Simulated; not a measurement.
Breaking the Si2–Cl1 bond in Cl2H2Si (SMILES Cl[SiH2]Cl) (multiplicity 1 held, fragments rigid). Energies count from the point at 2.052 Å.
Geometry at that point (charge 0, multiplicity 1):
```xyz
5

Cl    -1.676     0.434    -0.004
Si    -0.011    -0.766     0.024
Cl     1.688     0.383    -0.022
H     -0.017    -1.541     1.273
H     -0.031    -1.617    -1.175
```

Restricted levels (R-, RO-) in cc, def2 and unpolarised 6-31G sets keep to the state of the molecule at rest. U- levels take the lowest unrestricted solution at each point, which mixes spins at long bonds. Active spaces are followed from a long bond inwards. Curves can end on different states.

Cores are frozen in the correlated methods.

Run with an electronic-structure code (Gaussian orbitals).

| level | energy at R = 6.567 Å (eV) |
|---|---|
| U-HF/cc-pV(D+d)Z | 3.571 |
| R-MP2/cc-pV(D+d)Z | 5.559 |
| U-MP2/cc-pV(D+d)Z | [?] |
| R-CCSD/cc-pV(D+d)Z | 5.345 |
| U-CCSD/cc-pV(D+d)Z | 4.347 |
| R-CCSD(T)/cc-pV(D+d)Z | 0.855 |
| FIC-NEVPT4(SD) on CASSCF(6,4)/cc-pV(D+d)Z | 4.388 |
| FIC-MRCISD on CASSCF(6,4)/cc-pV(D+d)Z | 4.344 |
| FIC-MRCISD+Q on CASSCF(6,4)/cc-pV(D+d)Z | 4.390 |

At this distance restricted coupled cluster has broken down: R-CCSD ends too high and R-CCSD(T) has turned over and fallen far too low, which is a failure of these methods on a closed-shell reference and not the bond's true energy.

Question: Fill in the missing entries.

Answer: 
- U-MP2/cc-pV(D+d)Z, energy at R = 6.567 Å (eV): 4.603

Doubts at one or more of the structures used: a spin-contaminated determinant (U-HF/cc-pV(D+d)Z, U-MP2/cc-pV(D+d)Z, U-CCSD/cc-pV(D+d)Z); a restricted determinant that unrestricted orbitals would lower (R-MP2/cc-pV(D+d)Z, R-CCSD/cc-pV(D+d)Z, R-CCSD(T)/cc-pV(D+d)Z); other coupled-cluster roots lie near (R-CCSD/cc-pV(D+d)Z, R-CCSD(T)/cc-pV(D+d)Z); T1 above 0.05 (R-CCSD/cc-pV(D+d)Z, R-CCSD(T)/cc-pV(D+d)Z); active orbitals that take no part (FIC-NEVPT4(SD) on CASSCF(6,4)/cc-pV(D+d)Z, FIC-MRCISD on CASSCF(6,4)/cc-pV(D+d)Z, FIC-MRCISD+Q on CASSCF(6,4)/cc-pV(D+d)Z).

The program is an electronic-structure code.
